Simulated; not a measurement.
Problem. The nobelium ion No2+, 100 electrons, occupied as [Rn] 5f13 7p1 (not the ground configuration). Method: Dirac Kohn-Sham, PBE, spin-unpolarised, spherical densities, point nucleus; open shells are shared between the two j in proportion to 2j + 1; computed with a radial shooting solver on a logarithmic mesh with Libxc functionals. Some entries of the table are withheld. Estimate them.

orbital,occ.,eigenvalue (eV),<r> (bohr)
1s1/2,2,-150023.2,0.01157
2s1/2,2,-29200.26,(1)
2p1/2,2,-28224.08,0.03802
2p3/2,4,-21724.26,0.04974
3s1/2,2,-7616.964,(2)
3p1/2,2,-7178.029,0.1168
3p3/2,4,-5639.958,0.1377
3d3/2,4,(3),0.1180
3d5/2,6,(4),0.1240
4s1/2,2,-2066.360,0.2695
4p1/2,2,-1863.709,0.2665
4p3/2,4,-1442.441,0.3060
4d3/2,4,-1132.917,0.2991
4d5/2,6,-1059.242,0.3103
4f5/2,6,(5),0.2921
4f7/2,8,(6),0.2974
5s1/2,2,-495.4630,0.5453
5p1/2,2,-411.2615,0.5609
5p3/2,4,-300.2829,0.6435
5d3/2,4,-179.6593,0.6997
5d5/2,6,-163.3887,0.7275
6s1/2,2,-86.3671,1.194
6p1/2,2,-60.8810,1.322
6p3/2,4,-43.2523,1.586
5f5/2,5.57143,(7),0.9960
5f7/2,7.42857,(8),1.029
7p1/2,0.333333,-14.0596,(9)
7p3/2,0.666667,-11.9427,(10)

Solution. 
(1) 2s1/2 <r> (bohr): 0.04770
(2) 3s1/2 <r> (bohr): 0.1251
(3) 3d3/2 eigenvalue (eV): -4983.949
(4) 3d5/2 eigenvalue (eV): -4694.002
(5) 4f5/2 eigenvalue (eV): -651.3854
(6) 4f7/2 eigenvalue (eV): -630.6772
(7) 5f5/2 eigenvalue (eV): -30.2137
(8) 5f7/2 eigenvalue (eV): -27.7552
(9) 7p1/2 <r> (bohr): 3.569
(10) 7p3/2 <r> (bohr): 4.116

Time and hardware: the run behind this took 0.19 s of wall time on one thread (processor not recorded).
